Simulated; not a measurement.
Two isomers of C2H7ClSi: A = `CC([SiH3])Cl`, B = `[SiH3]CCCl`.

Program: an electronic-structure code. Geometries: PBE0-D4/def2-TZVP. ΔE: electronic, gas phase. CBS: MP2 limit from def2 TZ/QZ plus the TZ coupled-cluster correction, frozen cores. Functionals use def2-TZVPP. B3LYP here is the variant with VWN-RPA as its local correlation; programs differ in this. Each species was taken in one conformer, which may not be the lowest.

A:

```xyz
11

C    -0.323   -0.334    1.349
C    -0.656    0.079   -0.068
Si    0.854    0.387   -1.163
Cl   -1.631   -1.201   -0.879
H    -1.229   -0.532    1.925
H     0.293   -1.236    1.363
H     0.232    0.466    1.847
H    -1.296    0.964   -0.066
H     1.659   -0.859   -1.229
H     1.676    1.472   -0.559
H     0.422    0.794   -2.522
```

B:

```xyz
11

Si   -0.8954    0.2968    1.2049
C     0.2271   -0.6319    0.0098
C     0.6703    0.2205   -1.1526
Cl    1.7369   -0.6770   -2.2803
H    -2.1195    0.7674    0.5023
H    -1.2907   -0.6012    2.3206
H    -0.1884    1.4816    1.7614
H     1.0979   -0.9955    0.5635
H    -0.3077   -1.5147   -0.3533
H    -0.1735    0.5656   -1.7500
H     1.2431    1.0885   -0.8264
```

Q: Which isomer does CCSD(T)/CBS put lower? Give the gap. (An estimate is asked.)

A: Computed: B, by 0.8 kcal/mol.

Q: Give E(B) − E(A) in kcal/mol with B3LYP-D4, B3LYP, r2SCAN-D4, PBE0-D4, PBE-D4, ωB97M-V, CCSD(T)/def2-SVP. (An estimate is asked.)

A: Computed: B3LYP-D4 -0.9, B3LYP -1.6, r2SCAN-D4 -1.1, PBE0-D4 -1.2, PBE-D4 -1.0, ωB97M-V -0.9, CCSD(T)/def2-SVP -0.3. None reverses the order clearly.

Q: Does the order hold for the free energy at 298.15 K (harmonic terms from PBE0-D4)? (Best estimate.)

A: Computed: Yes: G(B) − G(A) = -0.9 kcal/mol, for one conformer each.

Largest T1 diagnostic: 0.010.

Leaving LDA and LC-ωPBE aside and taking each functional with its dispersion term where it has one, the values, not all of them listed here, spread over 0.6 kcal/mol, from PBE-QIDH to BLYP-D4. The D4 term adds +0.7 kcal/mol with B3LYP and +0.4 kcal/mol with PBE0; it sums over pairs of atoms, weighted by their polarisabilities, and B3LYP, whose exchange is more repulsive, gets the larger term.

Wall-clock times of runs on species here (11 atoms): BLYP-D4/def2-TZVPP single point (2 runs), 2 to 2.1 s each; PBE-D4/def2-TZVPP single point (2 runs), 2.5 to 2.6 s each; PBE0-D4/def2-TZVPP single point (2 runs), 2.9 s each; B97M-V/def2-TZVPP single point (2 runs), 7.5 to 9 s each; PBE0-D4/def2-TZVP relaxation (2 runs), 20 s each; PBE0-D4/def2-TZVP vibrational analysis (2 runs), 2.2 min each. They ran on 4 threads of Arm Neoverse V1 or Intel Xeon Platinum 8259CL. The hosts were shared with other jobs. The program was a development build.
